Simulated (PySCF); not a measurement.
Calculation: PySCF with PBE-D3(BJ)/def2-TZVP // PBE-D3(BJ)/def2-SVP. Gas-phase values, no solvent. 

Reference species: [Hf(F)3(Cl)] (neutral, multiplicity 1).

| Item | Value |
|---|---|
| LUMO | -2.18 eV |
| HOMO | -8.57 eV |
| mean distance from the central atom to its bonded neighbours | 2.022 Å |
| HOMO–LUMO gap | 6.39 eV |

Changed species: [Hf(F)3(CH3)] (Y = CH3; the reference has Y = Cl).

### Question
Predict the effect on the LUMO, HOMO, mean distance from the central atom to its bonded neighbours and HOMO–LUMO gap.

### Answer
the LUMO goes up by 0.44 eV, to -1.74 eV; the HOMO rises by 1.34 eV, to -7.23 eV; the mean distance from the central atom to its bonded neighbours falls by 0.031 Å, to 1.991 Å; the HOMO–LUMO gap drops by 0.90 eV, to 5.49 eV.
